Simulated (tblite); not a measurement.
**Question.** What does the GFN2-xTB structure of `O=CC[C@H]1COCC(=O)[SiH2]1` look like in three dimensions?

**Answer.** 
```
atom  x, y, z in Å
O1     2.4951    0.2539    1.4982
C2     2.8000   -0.2540    0.4527
C3     1.8314   -0.5268   -0.6448
C4     0.5759    0.3184   -0.4652
C5    -0.5556   -0.1495   -1.3836
O6    -1.7067    0.6506   -1.2448
C7    -2.5585    0.2871   -0.1874
C8    -1.9356    0.3327    1.1968
O9    -2.6391    0.3127    2.1824
Si10  -0.0085    0.3466    1.3612
H11    3.8426   -0.5640    0.2617
H12    2.3109   -0.3744   -1.6148
H13    1.5825   -1.5924   -0.5765
H14    0.8184    1.3429   -0.7622
H15   -0.7987   -1.2048   -1.1857
H16   -0.2605   -0.0553   -2.4355
H17   -3.4085    0.9727   -0.2369
H18   -2.9408   -0.7385   -0.3337
H19    0.3009    1.5779    2.0735
H20    0.2496   -0.9253    2.0416
```

Orientation and origin are arbitrary. Atoms count from 1 in this order. Si10 and O1 aren't drawn bonded (4 bonds apart) but lie 2.51 Å from each other; Cordero's covalent radii sum to 1.77 Å. Of the pairs four or more bonds apart, those above aside, O1···H20 is among the closest relative to their van der Waals radii: 2.59 Å, 95 % of the sum of Bondi's values. The 4 C–C bonds span 1.489 Å (C2–C3, drawn single) to 1.531 Å (C4–C5, drawn single), a spread of 0.042 Å. The 4 C–O bonds span 1.202 Å (O1=C2, drawn double) to 1.409 Å (C5–O6, drawn single), a spread of 0.207 Å.

Bonds between heavy atoms (Å): O1=C2 1.202, C2–C3 1.489, C3–C4 1.524, C4–C5 1.531, C5–O6 1.409, O6–C7 1.406, C7–C8 1.519, C8=O9 1.211, C8–Si10 1.934, C4–Si10 1.918.

Computed geometry: GFN2-xTB, gas phase.

Point group: C1 (no symmetry element, even within 0.4 Å). Its GFN2-xTB frequencies are all real (lowest 40 cm⁻¹). The numbers are those of one conformer (O1–C2–C3–C4 19°, C2–C3–C4–C5 -168°, C3–C4–C5–O6 -178°, C4–C5–O6–C7 -84°, C5–O6–C7–C8 60°, O6–C7–C8–O9 165°). 3 starts were optimised and ended at 0.00, 0.71 and 3.14 kcal/mol (GFN2-xTB); the lowest of these is shown.

On an Arm Neoverse V1 with one thread, on a shared host, this took 0.9 s of wall time. These figures are those of the optimisation.
